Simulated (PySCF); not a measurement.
Ranking problems on computed properties.

Species are written as SMILES; each is one conformer at its optimised geometry, gas phase (atoms past krypton carry core potentials, spin–orbit coupling is left out). Electronic properties by PySCF.

Dipoles, sizes and rotational constants follow the conformer. The torsions of the flexible species, by atom-mapped SMILES:
- `[H]/[N:1]=[CH:2]/[CH2:3][NH2:4]`: N1–C2–C3–N4 -1°, H–N4–C3–C2 57°, H–N4–C3–C2 -55°
- `[N:1]#[C:2][Si:3]([NH2:4])[C:5]#[N:6]`: H–N4–Si3–C2 -46°, H–N4–Si3–C2 165°
- `[CH3:1][CH2:2][CH:3]([O:4][CH3:5])[O:6][CH3:7]`: C1–C2–C3–O4 -63°, C2–C3–O4–C5 173°, C2–C3–O6–C7 -88°

The conformers of `[BH3-][O+]1CCC[C@H]1B(F)F` aren't listed.

Problem. Rank by dipole moment, highest first (PBE0-D3(BJ)/def2-SVP).
A. `[H]/N=C/CN`
B. `[GeH3]` [radical]
C. `CC#[C][AlH2]`
D. `C(#N)[Si](C#N)N` [radical]

Solution. D (5.20 D), A (2.15 D), C (1.87 D), B (0.01 D).

Problem. Rank by HOMO energy, highest first (B3LYP/def2-SVPD at PBE0-D3(BJ)/def2-SVP geometries).
A. `[BH3-][O+]1CCC[C@H]1B(F)F`
B. `[H][In]([H])[CH2]C(C)C`
C. `CCC(OC)OC`
D. `C[N]=[Ta]([F])([F])[F]`

Solution. B (-6.89 eV), C (-7.30 eV), D (-7.76 eV), A (-8.19 eV).

Problem. By how much do the two ends of that ranking differ?

Solution. By 1.30 eV, between `[H][In]([H])[CH2]C(C)C` and `[BH3-][O+]1CCC[C@H]1B(F)F`.

Problem. Rank by smallest rotational constant, lowest first (PBE0-D3(BJ)/def2-SVP).
A. `CC#[C][AlH2]`
B. `[H][Al-]([H])([H])[C]#N`
C. `N#CC=C=O`
D. `[H]/N=C/CN`
E. `N#C[Si](N)C#N` [radical]
F. `CCC(OC)OC`

Solution. F (1.372 GHz), E (1.491 GHz), A (2.022 GHz), C (2.549 GHz), B (4.392 GHz), D (4.702 GHz).

Problem. Rank by lowest singlet excitation, lowest first (TDDFT B3LYP/def2-SVPD at PBE0-D3(BJ)/def2-SVP geometries).
A. `[H][In]([H])[CH2]C(C)C`
B. `C[N]=[Ta]([F])([F])[F]`
C. `[BH3-][O+]1CCC[C@H]1B(F)F`
D. `N#CC=C=O`

Solution. D (3.58 eV), A (4.04 eV), B (4.91 eV), C (6.82 eV).

Problem. Give the two extremes of that set as wavelengths.

Solution. `N#CC=C=O`: 346 nm; `[BH3-][O+]1CCC[C@H]1B(F)F`: 182 nm.

Problem. Rank by vertical ionisation energy, highest first (ΔSCF B3LYP/def2-SVPD at PBE0-D3(BJ)/def2-SVP geometries).
A. `[BH3-][O+]1CCC[C@H]1B(F)F`
B. `[H][In]([H])[CH2]C(C)C`
C. `C(C=C=O)#N`
D. `C[N]=[Ta]([F])([F])[F]`

Solution. A (10.41 eV), C (10.26 eV), D (10.05 eV), B (8.95 eV).

Problem. Give the two extremes of that set in kJ/mol.

Solution. `[H][In]([H])[CH2]C(C)C`: 864 kJ/mol; `[BH3-][O+]1CCC[C@H]1B(F)F`: 1004 kJ/mol.

Problem. Rank by HOMO–LUMO gap, highest first (B3LYP/def2-SVPD at PBE0-D3(BJ)/def2-SVP geometries).
A. `C[N]=[Ta]([F])([F])[F]`
B. `CCC(OC)OC`
C. `[InH2][CH2]C(C)C`
D. `[O+]1([C@@H](CCC1)B(F)F)[BH3-]`

Solution. D (7.90 eV), B (7.73 eV), A (6.42 eV), C (5.07 eV).

Problem. By how much do the two ends of that ranking differ?

Solution. By 2.83 eV, between `[BH3-][O+]1CCC[C@H]1B(F)F` and `[H][In]([H])[CH2]C(C)C`.

Wall times: PBE0-D3(BJ)/def2-SVP geometry optimisation (7 runs, 4 to 19 atoms), 2.9 to 97 s each; TDDFT B3LYP/def2-SVPD (5 runs, 6 to 19 atoms), 14 s to 5.1 min each. They ran on one thread of various AMD EPYC and Arm Neoverse processors (where recorded). Each time covers all that its run computed. Some hosts were shared, so the times are rough.
